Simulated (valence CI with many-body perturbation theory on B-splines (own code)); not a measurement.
# Energy levels of Db XCI

Computed by configuration interaction combined with many-body perturbation theory (CI+MBPT): five valence electrons over a frozen Dirac-Fock core [Ne], a basis of 11 s, 11 p, 10 d, 8 f, 5 g, 2 h functions for each j, with the one-electron correlation potential Σ1, the two-electron term Σ2, the three-electron term Σ3, Breit, model QED; selected CI, second order for the rest, scaled by the run's own slope (own B-spline code, finite nucleus).

The last digits are not significant, and no measured levels were compared; by estimate large intervals hold to a few tenths of a per cent, small ones and those within an open d or f shell to about a per cent. Among the levels kept, up to 3800 cm⁻¹ of a level comes from second order outside the variational space, and about a tenth of that is noise between levels of different J, which matters for small intervals.

Levels 46 to 90 of 177, with energies above the lowest level, (3s^2 3p1/2^2 3p3/2) J=3/2. "Leading %" is the weight of the configuration and term that name the level; weights of strongly mixed levels are sums over their largest components and can fall short. In the jj column 3d3/2^4 stands for four electrons in 3d with j = 3/2. Lifetimes count E1, E2, E3, M1 and M2 decay at the calculated energies, and are blank where another channel may lead or the interval is too uncertain; long ones can be off by a factor of two.

| No. | Configuration | Term | J | E (eV) | Leading % | Lifetime | Second component | Leading jj |
| --- | --- | --- | --- | --- | --- | --- | --- | --- |
| 46 | 3s 3p3 3d | 2P° | 3/2 | 3213.3 | 25 | 74.0 fs | 10 % 3s 3p3 3d 4P° | 3s 3p1/2^2 3p3/2 3d5/2 (76 %) |
| 47 | 3s2 3p 3d2 | 2F° | 5/2 | 3215.6 | 11 | 120 fs | 11 % 3s2 3p 3d2 2D° | 3s^2 3p1/2 3d3/2 3d5/2 (55 %) |
| 48 | 3s2 3p 3d2 | 4D° | 3/2 | 3218.1 | 43 | 236 fs | 18 % 3s2 3p 3d2 2D° | 3s^2 3p1/2 3d3/2 3d5/2 (95 %) |
| 49 | 3s2 3p 3d2 | 2H° | 9/2 | 3221.9 | 56 | 467 fs | 31 % 3s2 3p 3d2 2G° | 3s^2 3p1/2 3d3/2 3d5/2 (99 %) |
| 50 | 3s2 3p 3d2 | 4P° | 1/2 | 3224.9 | 40 | 383 fs | 24 % 3s2 3p 3d2 4D° | 3s^2 3p1/2 3d3/2 3d5/2 (81 %) |
| 51 | 3s2 3p 3d2 | 4D° | 5/2 | 3291.7 | 13 | 6.41 fs | 13 % 3s2 3p 3d2 4F° | 3s^2 3p1/2 3d3/2 3d5/2 (67 %) |
| 52 | 3s2 3p 3d2 | 2F° | 7/2 | 3292.9 | 40 | 7.42 fs | 23 % 3s2 3p 3d2 2G° | 3s^2 3p1/2 3d3/2 3d5/2 (80 %) |
| 53 | 3s2 3p 3d2 | 2P° | 3/2 | 3305.2 | 22 | 6.45 fs | 16 % 3s2 3p 3d2 4D° | 3s^2 3p1/2 3d3/2 3d5/2 (74 %) |
| 54 | 3s 3p2 3d2 | 4F | 7/2 | 3523.2 | 30 | 488 fs | 13 % 3s 3p2 3d2 6F | 3s 3p1/2^2 3d3/2 3d5/2 (100 %) |
| 55 | 3s 3p2 3d2 | 4F | 5/2 | 3528.3 | 24 | 468 fs | 14 % 3s 3p2 3d2 6G | 3s 3p1/2^2 3d3/2 3d5/2 (100 %) |
| 56 | 3s 3p2 3d2 | 4P | 3/2 | 3540.2 | 30 | 445 fs | 21 % 3s 3p2 3d2 6D | 3s 3p1/2^2 3d3/2 3d5/2 (100 %) |
| 57 | 3s 3p2 3d2 | 2G | 9/2 | 3549.4 | 31 | 447 fs | 14 % 3s 3p2 3d2 4F | 3s 3p1/2^2 3d3/2 3d5/2 (100 %) |
| 58 | 3s 3p2 3d2 | 2F | 5/2 | 3555.2 | 25 | 443 fs | 12 % 3s 3p2 3d2 4G | 3s 3p1/2^2 3d3/2 3d5/2 (100 %) |
| 59 | 3s 3p2 3d2 | 2G | 7/2 | 3563.7 | 35 | 440 fs | 22 % 3s 3p2 3d2 4H | 3s 3p1/2^2 3d3/2 3d5/2 (100 %) |
| 60 | 3s 3p2 3d2 | 2P | 3/2 | 3569.0 | 23 | 431 fs | 8 % 3s 3p2 3d2 4D | 3s 3p1/2^2 3d3/2 3d5/2 (99 %) |
| 61 | 3s 3p2 3d2 | 2P | 1/2 | 3578.5 | 34 | 411 fs | 21 % 3s 3p2 3d2 4D | 3s 3p1/2^2 3d3/2 3d5/2 (99 %) |
| 62 | 3s2 3p 3d2 | 4D° | 7/2 | 3636.4 | 41 | 217 fs | 27 % 3s2 3p 3d2 2F° | 3s^2 3p1/2 3d5/2^2 (99 %) |
| 63 | 3s2 3p 3d2 | 2G° | 9/2 | 3642.8 | 38 | 253 fs | 25 % 3s2 3p 3d2 4G° | 3s^2 3p1/2 3d5/2^2 (100 %) |
| 64 | 3s2 3p 3d2 | 2P° | 3/2 | 3654.2 | 30 | 204 fs | 24 % 3s2 3p 3d2 2D° | 3s^2 3p1/2 3d5/2^2 (99 %) |
| 65 | 3s2 3p 3d2 | 2F° | 5/2 | 3657.8 | 39 | 221 fs | 29 % 3s2 3p 3d2 2D° | 3s^2 3p1/2 3d5/2^2 (100 %) |
| 66 | 3s2 3p 3d2 | 2P° | 1/2 | 3697.3 | 70 | 193 fs | 21 % 3s2 3p 3d2 4D° | 3s^2 3p1/2 3d5/2^2 (99 %) |
| 67 | 3s 3p2 3d2 | 4F | 9/2 | 3950.7 | 35 | 256 fs | 13 % 3s 3p2 3d2 6D | 3s 3p1/2^2 3d5/2^2 (100 %) |
| 68 | 3s 3p2 3d2 | 4P | 5/2 | 3974.6 | 23 | 229 fs | 16 % 3s 3p2 3d2 2D | 3s 3p1/2^2 3d5/2^2 (100 %) |
| 69 | 3s 3p2 3d2 | 2F | 7/2 | 3985.3 | 27 | 245 fs | 10 % 3s 3p2 3d2 2G | 3s 3p1/2^2 3d5/2^2 (100 %) |
| 70 | 3s 3p2 3d2 | 2D | 3/2 | 3994.6 | 27 | 221 fs | 15 % 3s 3p2 3d2 4F | 3s 3p1/2^2 3d5/2^2 (99 %) |
| 71 | 3s 3p2 3d2 | 4P | 1/2 | 4023.2 | 42 | 200 fs | 20 % 3s 3p2 3d2 2S | 3s 3p1/2^2 3d5/2^2 (99 %) |
| 72 | 3s2 3p3 | 2P° | 3/2 | 4154.3 | 50 | 3.04 ps | 28 % 3s2 3p3 2D° | 3s^2 3p3/2^3 (99 %) |
| 73 | 3s 3p4 | 4P | 3/2 | 4429.5 | 64 | 40.1 fs | 16 % 3s 3p4 2D | 3s 3p1/2 3p3/2^3 (80 %) |
| 74 | 3s 3p4 | 2D | 5/2 | 4462.8 | 57 | 36.4 fs | 27 % 3s 3p4 4P | 3s 3p1/2 3p3/2^3 (84 %) |
| 75 | 3s 3p4 | 2P | 1/2 | 4486.6 | 36 | 28.3 fs | 22 % 3s2 3p2 3d 4P | 3s 3p1/2 3p3/2^3 (55 %) |
| 76 | 3s 3p4 | 2P | 3/2 | 4492.4 | 30 | 14.6 fs | 21 % 3s 3p4 4P | 3s 3p1/2 3p3/2^3 (68 %) |
| 77 | 3s2 3p2 3d | 2F | 7/2 | 4530.0 | 40 | 18.9 fs | 29 % 3s2 3p2 3d 2G | 3s^2 3p3/2^2 3d3/2 (99 %) |
| 78 | 3s2 3p2 3d | 4D | 5/2 | 4539.7 | 23 | 10.7 fs | 22 % 3s2 3p2 3d 2F | 3s^2 3p3/2^2 3d3/2 (84 %) |
| 79 | 3s2 3p2 3d | 4D | 3/2 | 4553.6 | 24 | 9.53 fs | 14 % 3s2 3p2 3d 4P | 3s^2 3p3/2^2 3d3/2 (78 %) |
| 80 | 3s2 3p2 3d | 4P | 1/2 | 4561.4 | 30 | 5.55 fs | 30 % 3s 3p4 2P | 3s^2 3p3/2^2 3d3/2 (55 %) |
| 81 | 3s2 3p2 3d | 2D | 3/2 | 4574.7 | 46 | 7.27 fs | 18 % 3s 3p4 2D | 3s^2 3p3/2^2 3d3/2 (71 %) |
| 82 | 3s 3p3 3d | 6D° | 3/2 | 4747.8 | 30 | 78.5 fs | 21 % 3s 3p3 3d 4D° | 3s 3p1/2 3p3/2^2 3d3/2 (88 %) |
| 83 | 3s 3p3 3d | 6D° | 1/2 | 4760.1 | 47 | 50.3 fs | 20 % 3s 3p3 3d 4D° | 3s 3p1/2 3p3/2^2 3d3/2 (98 %) |
| 84 | 3s 3p3 3d | 4F° | 5/2 | 4765.0 | 36 | 60.2 fs | 24 % 3s 3p3 3d 6D° | 3s 3p1/2 3p3/2^2 3d3/2 (97 %) |
| 85 | 3s 3p3 3d | 4G° | 7/2 | 4783.1 | 38 | 37.8 fs | 18 % 3s 3p3 3d 4F° | 3s 3p1/2 3p3/2^2 3d3/2 (99 %) |
| 86 | 3s 3p3 3d | 2G° | 9/2 | 4803.7 | 50 | 46.2 fs | 39 % 3s 3p3 3d 4G° | 3s 3p1/2 3p3/2^2 3d3/2 (99 %) |
| 87 | 3p5 | 2P° | 3/2 | 4808.8 | 24 | 25.8 fs | 18 % 3s 3p3 3d 4F° | 3s 3p1/2 3p3/2^2 3d3/2 (68 %) |
| 88 | 3s 3p3 3d | 4F° | 3/2 | 4820.0 | 25 | 17.3 fs | 19 % 3p5 2P° | 3s 3p1/2 3p3/2^2 3d3/2 (75 %) |
| 89 | 3s 3p3 3d | 2F° | 7/2 | 4829.9 | 29 | 18.5 fs | 16 % 3s 3p3 3d 4F° | 3s 3p1/2 3p3/2^2 3d3/2 (82 %) |
| 90 | 3s 3p3 3d | 4D° | 1/2 | 4833.8 | 44 | 20.0 fs | 15 % 3s2 3p 3d2 4D° | 3s 3p1/2 3p3/2^2 3d3/2 (76 %) |

The run behind this took 2 min of wall time on one thread of Arm Neoverse V2. The host was shared with other jobs, which can slow a run.
